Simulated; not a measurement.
Valence configurations of neutral thorium (all share [Rn]). Calculated with a radial shooting solver on a logarithmic mesh with Libxc functionals: scalar-relativistic Kohn-Sham, LDA (Slater exchange, Perdew-Wang correlation), spin-unpolarised, spherical densities, finite nucleus; Fermi nuclear charge, rms radius 5.7848 fm. Energies are relative to 6d2 7s2; eigenvalues in eV.

| valence | E (eV) | e(5f) | e(6d) | e(7p) | e(7s) |
|---|---|---|---|---|---|
| 5f0.5 6d1.5 7s2 | -0.170 | -2.647 | -2.845 | - | -4.395 |
| 6d2 7s2 | 0.000 | - | -3.213 | - | -4.561 |
| 5f0.5 6d2 7s1.5 | 0.627 | -2.204 | -2.585 | - | -4.225 |
| 6d2.5 7s1.5 | 0.700 | - | -2.923 | - | -4.378 |
| 6d1.5 7s2 7p0.5 | 1.043 | - | -4.062 | -1.758 | -5.182 |
| 6d3 7s1 | 1.449 | - | -2.659 | - | -4.208 |
| 5f1 6d2 7s1 | 1.928 | -0.715 | -2.075 | - | -3.940 |
| 6d2 7s1 7p1 | 3.315 | - | -4.248 | -1.959 | -5.380 |
| 5f1 6d3 | 3.843 | -0.199 | -1.777 | - | - |

NIST lists [Rn] 6d2 7s2 as the ground configuration; this level of theory puts 5f0.5 6d1.5 7s2 lower, by 0.170 eV. The energies are those of spherical spin-averaged densities, not of single terms. No valid solution was reached for [Rn] 5f2 6d0.5 7s1.5.

Time and hardware: 10 timed runs behind this (1 unconverged or failed) lasted 0.15 to 1.9 s of wall time each (median 0.16 s), on one thread (processor not recorded).
